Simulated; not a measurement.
`[F][Sn]([F])([F])[GeH3]` + `N=C(O)F` → `N=[C](O)[GeH3]` + `[F][Sn]([F])([F])[F]`  (formal exchange of groups at a Ge–Sn bond)

Calculated with an electronic-structure code (gas phase, PBE0-D4/def2-TZVP geometries, no zero-point term in ΔE). CCSD(T)/CBS is the MP2 limit (def2-TZVPP, def2-QZVPP) plus CCSD(T) − MP2 in def2-TZVPP, frozen cores. Elements past krypton have def2 core potentials. For Ge, Sn outer-core shells are correlated without core-valence functions, which leaves a few kJ/mol of doubt a bond. Scalar relativity is left out up to krypton. Each species was taken in one conformer, which may not be the lowest.

```csv
species,CCSD(T)/CBS(def2) energy (Eh)
`[F][Sn]([F])([F])[GeH3]`,-2591.43115
`N=C(O)F`,-268.91127
`N=[C](O)[GeH3]`,-2247.02262
`[F][Sn]([F])([F])[F]`,-613.31403
```

**Question.** Work out ΔE.

**Answer.** ΔE = (-2247.02262) + (-613.31403) − (-2591.43115) − (-268.91127) = 0.00577 Eh = +15.1 kJ/mol.

Largest T1 diagnostic among the species: 0.015.

From PBE to PBE0 (25 % exact exchange), in def2-TZVPP and without D4, ΔE moves by +3.9 kJ/mol. In def2-TZVPP, CCSD(T) changes the Hartree–Fock value by −15.3 kJ/mol (the triples alone add −4.2 kJ/mol) and MP2 changes it by −17.6 kJ/mol.

Wall-clock times of runs on species here (5 to 9 atoms): PBE0-D4/def2-TZVPP single point (4 runs), 1.2 to 3.1 s each; CCSD(T)/def2-TZVPP single point (4 runs), 21 s to 2.6 min each. They ran on 2 to 4 threads of Arm Neoverse V1 or Arm Neoverse V2 (where recorded). Some hosts were shared, and the program was a development build.
